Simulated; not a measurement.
A set of 12 reactions (substitution), with CCSD(T)/CBS values in kJ/mol:

```csv
reaction,ΔE
`C=C(C)F` + `[NH2][Ga]([NH2])[OH]` → `C[O][Ga]([NH2])[NH2]` + `C=CF`,87.2
`BCC=O` + `O[SiH2][AlH2]` → `BCO[SiH2][AlH2]` + `C=O`,100.9
`CC(N)(O)C=S` + `C=C(O)[SiH3]` → `C=C([SiH3])OC=S` + `CC(N)O`,20.7
`FC[SiH2]CBr` + H–F → `FC[SiH2]CF` + HBr,61.2
`F[CH2][AlH][I]` + `BO` → `BOCF` + `[AlH2][I]`,30.8
`C=C(C)F` + HBr → `C=C(F)Br` + CH₄,37.5
`[CH3][Ge]([F])([F])[F]` + `NBOCF` → `CNBOCF` + `[F][GeH]([F])[F]`,96.9
`[CH3][Al]([CH3])[C]#N` + `C=CS` → `C=CSC` + `[CH3][AlH][C]#N`,52.2
`F[CH2][AlH][I]` + `OCF` → `FCOCF` + `[AlH2][I]`,18.3
`C=C([SiH3])C(=O)S` + NH₃ → `NC(=O)S` + `C=C[SiH3]`,-11.0
`N=CSCO` + `OB[SiH3]` → `OCOB[SiH3]` + `N=CS`,23.9
`C[CH2][Mg][Cl]` + `[OH][Sc]([F])[F]` → `C[O][Sc]([F])[F]` + `[CH3][Mg][Cl]`,25.6
```

Calculated with an electronic-structure code (gas phase, PBE0-D4/def2-TZVP geometries, no zero-point term in ΔE). CBS: MP2 limit from def2 TZ/QZ plus the TZ coupled-cluster correction, frozen cores. This one scheme is used for every species. Functionals use def2-TZVPP. B3LYP here is the variant with VWN-RPA as its local correlation; programs differ in this. Elements past krypton have def2 core potentials. For Br, Ga, Ge, I, Mg, Sc outer-core shells are correlated without core-valence functions, which leaves a few kJ/mol of doubt a bond. Scalar relativity is left out up to krypton. Each species was taken in one conformer, which may not be the lowest.

**Question.** Give the mean, mean absolute and largest difference (level minus CCSD(T)/CBS, kJ/mol) for: r2SCAN-D4, PBE0-D4, ωB97X-V, ωB97M-V, B2PLYP, B3LYP, HF/def2-TZVPP, MP2/def2-TZVPP, SCS-MP2/def2-TZVPP, CCSD/def2-TZVPP, HF/def2-QZVPP, MP2/def2-QZVPP, MP2/CBS(def2), CCSD/CBS(def2). (Best estimate.)

**Answer.** Computed: 
| level | mean | mean absolute | largest |
| --- | --- | --- | --- |
| r2SCAN-D4 | -4.0 | 4.9 | -15.5 |
| PBE0-D4 | -3.0 | 3.1 | -10.7 |
| ωB97X-V | -6.8 | 6.8 | -17.7 |
| ωB97M-V | -3.6 | 3.8 | -13.9 |
| B2PLYP | -5.2 | 5.2 | -14.2 |
| B3LYP | -8.0 | 8.0 | -25.3 |
| HF/def2-TZVPP | -12.7 | 14.8 | -29.5 |
| MP2/def2-TZVPP | 1.3 | 3.0 | 8.1 |
| SCS-MP2/def2-TZVPP | -3.3 | 3.3 | -6.6 |
| CCSD/def2-TZVPP | -3.6 | 4.2 | -8.2 |
| HF/def2-QZVPP | -12.8 | 15.0 | -29.1 |
| MP2/def2-QZVPP | 2.9 | 3.8 | 10.9 |
| MP2/CBS(def2) | 4.2 | 5.0 | 13.0 |
| CCSD/CBS(def2) | -0.8 | 1.6 | -5.5 |

The largest T1 diagnostic in the set is 0.017, for `[OH][Sc]([F])[F]` (customary mark 0.02).

CCSD(T)/CBS is a level of theory with its own doubt, and the functionals carry their triple-zeta basis error, so these figures describe this set and don't rank the functionals.

Wall times of runs on species here (2 to 13 atoms): PBE0-D4/def2-TZVPP single point (44 runs), 0.15 to 12 s each on 2 to 4 threads, plus one NVIDIA H100 GPU for one of the runs; B97M-V/def2-TZVPP single point (35 runs), 0.45 to 24 s each on 2 to 4 threads; MP2/def2-QZVPP single point (32 runs), 4.3 to 75 s each on 2 to 4 threads, plus one NVIDIA H100 GPU for 2 of the runs; PBE0-D4/def2-TZVP vibrational analysis (34 runs), 1.2 s to 8.5 min each on 2 to 4 threads. They ran on various AMD EPYC, Arm Neoverse and Intel Xeon processors (where recorded). Some hosts and some GPUs were shared with other jobs. The program was a development build.
